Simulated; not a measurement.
Reactions of CH7GeNO, SMILES `[CH3][GeH]([NH2])[OH]`.

Computed with an electronic-structure code on PBE0-D4/def2-TZVP structures; ΔE is electronic, products minus reactants. CBS: MP2 limit from def2 TZ/QZ plus the TZ coupled-cluster correction, frozen cores. This one scheme is used for every species. Functionals use def2-TZVPP. B3LYP here is the variant with VWN-RPA as its local correlation; programs differ in this. For Ge outer-core shells are correlated without core-valence functions, which leaves a few kJ/mol of doubt a bond. Scalar relativity is left out up to krypton. Each species was taken in one conformer, which may not be the lowest.

```tsv
reaction	B3LYP-D4 (kJ/mol)	PBE-D4 (kJ/mol)
`[CH3][GeH]([NH2])[OH]` + H–F → `[NH2][GeH]([OH])[F]` + CH₄	-103	-94
`[CH3][GeH]([NH2])[OH]` → NH₃ + `[CH3][Ge][OH]`	95	98
`[CH3][GeH]([NH2])[OH]` + `B[SiH2]C` → `[BH2][GeH]([CH3])[OH]` + `C[SiH2]N`	-37	-31
`[CH3][GeH]([NH2])[OH]` + `N=CCl` → `CC(=N)Cl` + `[NH2][GeH2][OH]`	6	4
`[CH3][GeH]([NH2])[OH]` + `C=O` → `[CH3][GeH]([NH2])[CH]=O` + H₂O	59	50
`[CH3][GeH]([NH2])[OH]` + H–F → `[CH3][GeH]([NH2])[F]` + H₂O	-47	-45
`[CH3][GeH]([NH2])[OH]` → `[CH3][Ge][NH2]` + H₂O	109	110
`[CH3][GeH]([NH2])[OH]` + `FC1C[SiH2]1` → `[NH2][GeH2][OH]` + `C[Si@H]1C[C@H]1F`	-1	-1
`[CH3][GeH]([NH2])[OH]` + `CCCCCC` → `CCCC(C)CC` + `[NH2][GeH2][OH]`	42	40
`[CH3][GeH]([NH2])[OH]` + H₂S → `[CH3][GeH]([NH2])[SH]` + H₂O	-11	-18
```

Give the CCSD(T)/CBS values in the same order. (Estimate.)

The program gave: -89, 115, -37, 10, 60, -42, 122, 2, 41, -13 kJ/mol.

Largest T1 diagnostic: 0.015, for `C=O`.

Wall times of runs on species here (2 to 23 atoms): PBE-D4/def2-TZVPP single point (23 runs), 0.2 to 6.5 s each on 2 to 4 threads, plus one NVIDIA H100 GPU for 2 of the runs; PBE0-D4/def2-TZVP vibrational analysis (17 runs), 0.8 s to 2.5 min each on 2 to 4 threads. They ran on various AMD EPYC, Arm Neoverse and Intel Xeon processors (where recorded). Some hosts and some GPUs were shared with other jobs. The program was a development build.
